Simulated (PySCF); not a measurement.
A mixed set of molecules. Computed, not measured: TDDFT CAM-B3LYP/def2-SVPD, vertical, gas phase, core orbitals frozen in the response in PySCF 2.14.0, density-fitted response routines. Geometries: PBE0-D3(BJ)/def2-SVP; one conformer of each isolated species. Triplets are in the Tamm–Dancoff approximation. Atoms past krypton carry core potentials; spin–orbit coupling is left out. Ions are computed without counter-ions or solvent.

Problem. Rank by computed lowest triplet energy, lowest first.
A. `Cl[I-]Cl`
B. `C=C[CH2][AlH][CH2][SiH3]`
C. `[H][Ge]([H])([OH])[OH]`
D. `FC1C=C1`
E. `C(C(C)(CC=C)C)C`
F. `C[C@@H]1CCC[C@H](C)C1`
G. `C=C(C)CC(C)(C)C`
H. `F[C](F)(F)[Cu]<-[c-]1[nH]cc[nH+]1`

Solution. A (2.65 eV), B (3.56 eV), H (4.02 eV), G (4.18 eV), E (4.34 eV), D (4.71 eV), C (6.56 eV), F (8.16 eV).

```tsv
SMILES	T1 (eV)	HOMO (eV)	first f ≥ 0.01 (nm)	f (S1)	LUMO (eV)	S1 mainly
Cl[I-]Cl	2.65	-4.13	217	0.000	2.72	H-1/H→L (≥96%)
C=C[CH2][AlH][CH2][SiH3]	3.56	-8.10	243	0.116	0.05	H→L (94%)
F[C](F)(F)[Cu]<-[c-]1[nH]cc[nH+]1	4.02	-7.54	280	0.039	0.11	H→L (86%)
C=C(C)CC(C)(C)C	4.18	-8.29	185	0.161	1.18	H→L (78%)
C=CCC(C)(C)CC	4.34	-8.66	171	0.306	1.32	H→L (68%)
FC1C=C1	4.71	-9.89	176	0.001	0.72	H-1→L (98%)
[H][Ge]([H])([OH])[OH]	6.56	-9.88	168	0.002	0.60	H→L (72%)
C[C@@H]1CCC[C@H](C)C1	8.16	-9.63	148	0.011	1.47	H→L (84%)
```

H and L stand for HOMO and LUMO. A slash joins orbitals within 0.01 eV of each other, whose weights are summed (≥ marks a lower bound).

- `Cl[I-]Cl`: Löwdin shares by element: HOMO (one of a set within 0.03 eV) iodine 56%, chlorine 44%; LUMO iodine 52%, chlorine 49%.
- `C=C[CH2][AlH][CH2][SiH3]`: Löwdin shares by element: HOMO carbon 71% or more, aluminium 13% (atoms not listed hold the other 16%); LUMO carbon 57% or more, aluminium 18% (atoms not listed hold the other 26%).
- `F[C](F)(F)[Cu]<-[c-]1[nH]cc[nH+]1`: for S1 the Löwdin share of copper is 43% in HOMO and 29% in LUMO.
- `C=C(C)CC(C)(C)C`: Löwdin shares by element: HOMO carbon 79% or more (atoms not listed hold the other 21%); LUMO carbon 35% or more (atoms not listed hold the other 65%).
- `C=CCC(C)(C)CC`: Löwdin shares by element: HOMO carbon 82% or more (atoms not listed hold the other 18%); LUMO carbon 41% or more (atoms not listed hold the other 59%).
- `FC1C=C1`: Löwdin shares by element: HOMO carbon 80%, fluorine 7%; LUMO carbon 76% or more, hydrogen 16% or more.
- `[H][Ge]([H])([OH])[OH]`: Löwdin shares by element: HOMO oxygen 48%, germanium 22%, hydrogen 14% or more (atoms not listed hold the other 17%); LUMO germanium 34%, oxygen 31% or more, hydrogen 22% or more.
- `C[C@@H]1CCC[C@H](C)C1`: Löwdin shares by element: HOMO carbon 48% or more (atoms not listed hold the other 52%); LUMO carbon 29% or more (atoms not listed hold the other 71%).

Cost: 8 timed runs behind this (TDDFT CAM-B3LYP/def2-SVPD; inputs of 3 to 24 atoms) needed 5.1 s to 8 min of wall time each (median 2.4 min), on one thread of Intel Xeon at 2.5 GHz (where recorded). Some hosts were shared with other jobs.
